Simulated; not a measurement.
Program: an electronic-structure code. Geometries: PBE0-D4/def2-TZVP. ΔE: electronic, gas phase. CBS: MP2 limit from def2 TZ/QZ plus the TZ coupled-cluster correction, frozen cores. This one scheme is used for every species. DFT in def2-TZVPP. Elements past krypton have def2 core potentials. For Br, In outer-core shells are correlated without core-valence functions, which leaves a few kJ/mol of doubt a bond. Scalar relativity is left out up to krypton. One conformer a species, not always the lowest.

Consider the ligand exchange at the In–N bond: `[CH3][In]([NH2])[SH]` + HBr → `[CH3][In]([SH])[Br]` + NH₃.

CCSD(T)/CBS gives -136.1 kJ/mol.

(1) Another level gave -137.9 kJ/mol. Which?
A. RPA@PBE/def2-TZVPP
B. B2PLYP/def2-TZVPP
C. BHLYP-D4/def2-TZVPP
D. PBE-QIDH/def2-TZVPP

Largest T1 diagnostic among the species: 0.013.

Results:

(1) B. B2PLYP -137.9, RPA@PBE/def2-TZVPP -126.0, BHLYP-D4 -148.7, PBE-QIDH -142.8 kJ/mol.

Leaving LDA and LC-ωPBE aside and taking each functional with its dispersion term where it has one, the values, not all of them listed here, spread over 14.5 kJ/mol, from BHLYP-D4 to BLYP-D4. LDA lies +7.5 kJ/mol from PBE without D4. From PBE to PBE0 (25 % exact exchange), in def2-TZVPP and without D4, ΔE moves by −6.5 kJ/mol. In def2-TZVPP, CCSD(T) changes the Hartree–Fock value by +24.1 kJ/mol (the triples alone add +2.0 kJ/mol) and MP2 changes it by +21.2 kJ/mol.

CCSD(T)/CBS has its own doubt, a few kJ/mol and more with outer-core shells, so smaller differences from it don't rank the levels.

Wall times of runs on species here (2 to 10 atoms): BLYP-D4/def2-TZVPP single point (4 runs), 0.44 to 4.2 s each; LC-wPBE/def2-TZVPP single point (4 runs), 0.55 to 6.5 s each; PBE0-D4/def2-TZVP relaxation (4 runs), 2.4 to 61 s each; PBE0-D4/def2-TZVP vibrational analysis (4 runs), 3.5 s to 5 min each. They ran on 2 to 4 threads of AMD EPYC 7R13 or Intel Xeon 6975P-C (where recorded). Some hosts were shared with other jobs. The program was a development build.
